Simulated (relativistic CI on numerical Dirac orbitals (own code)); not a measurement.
**Line list: Electric-dipole lines, Hs⁷²⁺**

These numbers are calculated, not measured: Dirac-Coulomb-Breit CI, KLI orbitals optimised for each configuration, QED by a radiative potential, unscaled Slater integrals (own radial code, finite nucleus).

Configurations in the expansion (outside the closed core [Ar] 3d10): 4s2 4p6, 4s2 4p5 4d, 4s2 4p5 4f, 4s 4p6 4d, 4s 4p6 4f, 4s2 4p5 5s, 4p6 4d 4f, 4p6 4d2, 4p5 4d3, 4p5 4d2 4f, 4p5 4d2 5s, 4p6 4f2, 4p5 4d 4f2, 4p5 4f3, 4p5 4f2 5s. Double excitations out of closed p, d and f shells are left out; levels of such configurations are missing from the list, as are those of other unlisted configurations, and high levels can miss mixing partners.

| λ vac (Å) | Lower | Upper | A (s⁻¹) | gf | Branching (%) |
| --- | --- | --- | --- | --- | --- |
| 6.8872 | 4s2 4p6 1S_0 [1] | 4s2 4p5 5s 1P°_1 [35] | 4.38e+13 | 9.35e-01 | 99.9 |
| 11.641 | 4s2 4p6 1S_0 [1] | 4s2 4p5 4d 3D°_1 [19] | 3.36e+13 | 2.05e+00 | 100.0 |
| 12.539 | 4s2 4p5 4d 1D°_2 [7] | 4s 4p6 4d 1D_2 [25] | 1.41e+13 | 1.66e+00 | 40.1 |
| 12.634 | 4s2 4p5 4d 3F°_3 [4] | 4s 4p6 4d 3D_2 [23] | 2.43e+13 | 2.91e+00 | 68.0 |
| 12.638 | 4s2 4p5 4f 1F_3 [15] | 4s 4p6 4f 1F°_3 [33] | 1.28e+13 | 2.15e+00 | 35.9 |
| 12.653 | 4s2 4p5 4f 3G_5 [14] | 4s 4p6 4f 3F°_4 [32] | 2.22e+13 | 4.80e+00 | 61.3 |
| 12.654 | 4s2 4p5 4f 3G_4 [11] | 4s 4p6 4f 3F°_3 [31] | 2.29e+13 | 3.85e+00 | 61.9 |
| 12.665 | 4s2 4p5 4d 3F°_4 [6] | 4s 4p6 4d 3D_3 [24] | 2.18e+13 | 3.67e+00 | 62.9 |
| 12.669 | 4s2 4p5 4d 3D°_2 [5] | 4s 4p6 4d 3D_2 [23] | 9.08e+12 | 1.09e+00 | 25.4 |
| 12.688 | 4s2 4p5 4d 3P°_1 [3] | 4s 4p6 4d 3D_1 [22] | 1.54e+13 | 1.11e+00 | 41.6 |
| 12.751 | 4s2 4p5 4d 3D°_2 [5] | 4s 4p6 4d 3D_1 [22] | 1.46e+13 | 1.06e+00 | 39.4 |
| 12.807 | 4s2 4p5 4f 3F_4 [16] | 4s 4p6 4f 3F°_4 [32] | 9.74e+12 | 2.16e+00 | 26.9 |
| 12.841 | 4s2 4p5 4d 3D°_3 [8] | 4s 4p6 4d 3D_3 [24] | 9.57e+12 | 1.66e+00 | 27.6 |
| 24.652 | 4p6 4d2 3F_2 [36] | 4p6 4d 4f 3G°_3 [75] | 8.13e+12 | 5.19e+00 | n/a |
| 25.641 | 4p6 4d2 1G_4 [42] | 4p6 4d 4f 1H°_5 [115] | 4.68e+12 | 5.07e+00 | n/a |
| 26.269 | 4s2 4p5 4d 3F°_3 [4] | 4s2 4p5 4f 3G_4 [11] | 1.80e+12 | 1.68e+00 | 97.3 |
| 26.737 | 4s2 4p6 1S_0 [1] | 4s2 4p5 4d 1P°_1 [9] | 4.91e+12 | 1.58e+00 | 100.0 |
| 27.164 | 4p6 4d2 3F_4 [45] | 4p5 4d3 3F°_4 [142] | 4.89e+12 | 4.87e+00 | n/a |
| 32.608 | 4s2 4p5 4d 3F°_4 [6] | 4s2 4p5 4f 3G_5 [14] | 1.02e+12 | 1.79e+00 | 100.0 |
| 32.752 | 4s2 4p5 4d 3D°_3 [8] | 4s2 4p5 4f 3F_4 [16] | 9.22e+11 | 1.33e+00 | 87.7 |

Terms are leading LS components. Brackets give the number of a level in order of energy, since labels repeat. The list gives strong lines, with weight on those to low levels, without lines whose two gauges differ by over a factor of 2.5, among the lowest 200 of 1757 levels, so that lines to higher ones, which can be the strongest, are missing. Levels whose partners in the same complex of configurations lie outside the list can be far off, and so can their lines. Rates are taken at the computed energies, electric ones in the length gauge.

At this charge energies of transitions that change n are usually good to better than 1 %, and those within a shell (Δn = 0) to a few per cent.

LS names give the leading component of a level, which can be under half, so a name can repeat, a term be missing and a line seem to break the LS rules.

The calculation behind this took 2 s on one thread of Arm Neoverse N1. The host was shared, so the time is rough.
